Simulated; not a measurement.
Species: the hassium ion Hs4+. Configuration: [Rn] 5f14 6d4.

Calculated with a radial shooting solver on a logarithmic mesh with Libxc functionals: Dirac Kohn-Sham, B86b exchange with PBE correlation, spin-unpolarised, spherical densities, point nucleus; open shells fill j = l - 1/2 first.

Energy parts (hartree):
| part | energy |
|---|---|
| total | -42964.0508 |
| kinetic | 60015.7388 |
| electron-nucleus | -117655.1602 |
| Hartree | 15331.2510 |
| exchange-correlation | -655.8804 |

Orbitals (lengths in bohr, moments of r in powers of bohr; r(max) is where P^2 peaks; r(90%) holds 90 % of the orbital's charge):
orbital,occ.,eigenvalue (hartree),r(90%),<r>,r(max)
1s1/2,2,-6414.641,0.0198,0.01044,0.005743
2s1/2,2,-1281.662,0.0692,0.04296,0.03694
2p1/2,2,-1240.154,0.0589,0.03382,0.02477
2p3/2,4,-914.2479,0.0759,0.04655,0.03612
3s1/2,2,-340.5481,0.169,0.1134,0.1059
3p1/2,2,-322.1011,0.161,0.1055,0.09701
3p3/2,4,-243.9195,0.193,0.1282,0.1191
3d3/2,4,-217.4676,0.171,0.1095,0.09032
3d5/2,6,-203.5721,0.179,0.1158,0.09580
4s1/2,2,-96.11497,0.350,0.2439,0.2348
4p1/2,2,-87.51783,0.349,0.2403,0.2298
4p3/2,4,-65.57805,0.407,0.2822,0.2706
4d3/2,4,-52.86070,0.405,0.2742,0.2567
4d5/2,6,-49.20166,0.420,0.2855,0.2674
4f5/2,6,-32.47485,0.405,0.2655,0.2199
4f7/2,8,-31.41564,0.412,0.2709,0.2244
5s1/2,2,-24.97053,0.685,0.4868,0.4708
5p1/2,2,-21.28460,0.706,0.4978,0.4777
5p3/2,4,-15.20831,0.826,0.5824,0.5558
5d3/2,4,-10.02728,0.899,0.6225,0.5786
5d5/2,6,-9.15489,0.938,0.6490,0.6013
6s1/2,2,-5.38211,1.44,1.023,0.9527
6p1/2,2,-4.15322,1.58,1.107,1.012
5f5/2,6,-3.18217,1.21,0.7915,0.6644
5f7/2,8,-3.01686,1.24,0.8116,0.6780
6p3/2,4,-3.00906,1.91,1.340,1.213
6d3/2,4,-1.65888,2.52,1.722,1.482
6d5/2,0,-1.56296,2.65,1.809,1.559
7s1/2,0,-1.55394,3.25,2.309,2.131
7p1/2,0,-1.24483,3.69,2.610,2.400
7p3/2,0,-1.04559,4.27,3.044,2.848
6f5/2,0,-0.65411,4.93,3.347,2.916
6f7/2,0,-0.64863,4.98,3.390,2.961

The highest occupied level is 6d3/2 at -45.140 eV. The density falls to 0.001 e/bohr^3 at r = 3.38 bohr. For comparison, the ionisation energy in NIST's Atomic Spectra Database is 51.2 eV (semi-empirical). In exact Kohn-Sham theory the highest level is minus the ionisation energy, but local and semilocal functionals leave it too shallow, through self-interaction and a potential that decays too fast; potentials with the right tail come closer.

Beside tabulated values, note that spin-unpolarised runs miss the spin-polarisation part of the exchange energy of open shells.

Timing: the calculation behind this needed 0.34 s on one thread of Arm Neoverse N1. The host was shared with other jobs, which can slow a run.
